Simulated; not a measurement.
The numbers below are computed, except where a source is named.
Neutral neptunium, configuration [Rn] 5f5 7s2 (not the ground configuration).

Level of theory: scalar-relativistic Kohn-Sham, exchange-only LDA, spin-polarised, spherical densities, point nucleus; open shells are filled with parallel spins first (spin-orbit coupling, left out, can overturn this in heavy ions) (a radial shooting solver on a logarithmic mesh with Libxc functionals).

Energy parts (eV):
part                   energy
total              -782145.49
kinetic             925467.71
electron-nucleus  -1986104.99
Hartree             290938.53
exchange            -12446.74

Orbitals (lengths in bohr, moments of r in powers of bohr; <r^-3> diverges for s and p1/2; r(90%) holds 90 % of the orbital's charge):
orbital  occ.  eigenvalue (eV)  <r^-3>  r(90%)
1s down     1        -119134.7       -  0.0249
1s up       1        -119134.7       -  0.0249
2s up       1        -22364.05       -  0.0881
2s down     1        -22364.03       -  0.0881
2p up       3        -18500.83   49740  0.0863
2p down     3        -18500.82   49750  0.0863
3s up       1        -5662.455       -   0.214
3s down     1        -5662.035       -   0.214
3p up       3        -4593.771   12110   0.224
3p down     3        -4593.338   12120   0.224
3d up       5        -3684.425    1333   0.211
3d down     5        -3684.078    1333   0.211
4s up       1        -1447.820       -   0.450
4s down     1        -1447.500       -   0.450
4p up       3        -1099.066    3205   0.490
4p down     3        -1098.770    3205   0.490
4d up       5        -754.4802   321.9   0.521
4d down     5        -754.1549   321.9   0.521
4f up       7        -390.9206   72.25   0.538
4f down     7        -390.4611   72.26   0.538
5s up       1        -320.7557       -   0.922
5s down     1        -319.1711       -   0.920
5p up       3        -212.2999   768.6    1.05
5p down     3        -210.2364   774.7    1.05
5d up       5        -100.1492   62.70    1.26
5d down     5         -97.5670   63.42    1.26
6s up       1         -47.2455       -    2.06
6s down     1         -44.2984       -    2.07
6p up       3         -21.7250   119.1    2.62
6p down     3         -19.3170   113.5    2.68
7s up       1          -3.4119       -    6.12
7s down     1          -2.8529       -    6.61
5f up       5          -1.2638   5.621    2.55

The highest occupied level is 5f up at -1.264 eV. Spin moment in Bohr magnetons: 5. Summed over all electrons, <r^2> = 102.4 bohr^2, which gives a Langevin (diamagnetic) susceptibility term of -81.1 x 10^-6 cm^3/mol.

Run time: the calculation behind this took 0.36 s of wall time on one thread (processor not recorded).
